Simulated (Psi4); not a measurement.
Cl$_{2}$ (SMILES ClCl), singlet, at a GFN2-xTB geometry.

The Psi4 input:
```
memory 2 GB

molecule {
0 1
  Cl   -0.00000000   -0.00000000   -1.00842595
  Cl    0.00000000    0.00000000    1.00842595
}

set basis aug-cc-pvdz
set scf_type pk
set puream true
set d_convergence 1e-8
set dft_radial_points 99
set dft_spherical_points 590

energy('wb97m-v')
print_variables()
```

Question: What is the computed total energy (WB97M-V/aug-cc-pVDZ)?

Answer: -920.3290 Eh

Question: What is the nuclear repulsion energy at this geometry, which doesn't depend on the functional or basis?

Answer: 75.8272 Eh

Question: What number of basis functions does WB97M-V/aug-cc-pVDZ give?

Answer: 54
